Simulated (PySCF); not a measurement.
# Substituent chemical shifts

Parent skeleton `[GaH3-:1][AsH3+:2]`; one hydrogen on atom 1 is replaced by X. Hydrogens on one atom are averaged.

Theory: PBE0-D3(BJ)/def2-SVP geometry, σ from GIAO-PBE0/pcSseg-1, in PySCF 2.14.0 with density-fitted response routines (one conformer, gas phase, relativity neglected, fast rotation and ring inversion assumed for equivalent nuclei).

Referencing at the same level of theory: 71Ga against GaH4-; 75As against AsH3; TMS for 1H.

Parent (X = H): Ga1 128.2, As2 143.5, H(Ga1) 4.14, H(As2) 3.53 ppm. Effects are Δδ = δ(X) − δ(H), positive for deshielding.

**Question.** Order these by the shift of Ga1, most shielded first.
A. X = N-pyrrolidinyl
B. X = cPent
C. X = NHCOCH3

**Answer.** C (+21.7 ppm), B (+108.2 ppm), A (+133.1 ppm).

**Question.** Order these by the shift of As2, most shielded first.
A. X = N-pyrrolidinyl
B. X = cPent
C. X = NHCOCH3

**Answer.** A (-79.2 ppm), B (-28.0 ppm), C (+43.3 ppm).

**Question.** Order these by the shift of H(As2), most shielded first.
A. X = NHCOCH3
B. X = cPent
C. X = N-pyrrolidinyl

**Answer.** C (-0.56 ppm), B (-0.22 ppm), A (+0.77 ppm).

Time and hardware: 4 timed runs behind this (PBE0/pcSseg-1 NMR shielding; inputs of 8 to 21 atoms) took 9.8 s to 2.6 min of wall time each, on one thread of Intel Xeon at 2.5 GHz or Intel Xeon at 2.8 GHz (where recorded). Some hosts were shared, so the times are rough.
